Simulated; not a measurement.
Species: Pa. Configuration: [Rn] 5f2 7s2 7p1 (not the ground configuration). All-electron calculation, non-relativistic Kohn-Sham, PBE, spin-polarised, spherical densities, point nucleus; open shells are filled with parallel spins first (spin-orbit coupling, left out, can overturn this in heavy ions); relativity is left out, which matters for an element this heavy. Program: a radial shooting solver on a logarithmic mesh with Libxc functionals.

Radial electron density D(r) = 4 pi r^2 rho(r):

r (bohr),D(r) (e/bohr),spin D(r)
0.002439,26.08,-0.0000202
0.003386,42.33,-0.0000296
0.0047,64.32,-0.0000348
0.006524,89.36,-0.0000160
0.00913,110.7,0.0000796
0.01267,118.1,0.000340
0.01759,112.1,0.000856
0.02442,111.7,0.00148
0.0339,137.6,0.00139
0.04744,167.6,-0.000408
0.06586,156.8,0.000687
0.09143,145.0,0.0274
0.1269,163.6,0.125
0.1776,127.9,0.313
0.2465,108.2,0.409
0.3422,115.3,0.167
0.4751,57.23,0.0194
0.6648,36.87,0.749
0.9229,26.87,1.64
1.281,11.98,1.58
1.779,7.466,0.797
2.489,2.796,0.175
3.455,1.048,0.150
4.796,0.7748,0.258
6.658,0.2877,0.141
9.316,0.03937,0.0270
12.93,0.002097,0.00183

D(r) has 4 maxima, at r = 0.0125, 0.0514, 0.128, 0.308 bohr, and minima at 0.0211, 0.0851, 0.226 bohr, inside which lie 1.90, 11.43, 30.89 electrons.

The run behind this took 0.2 s (wall time) on one thread (processor not recorded).
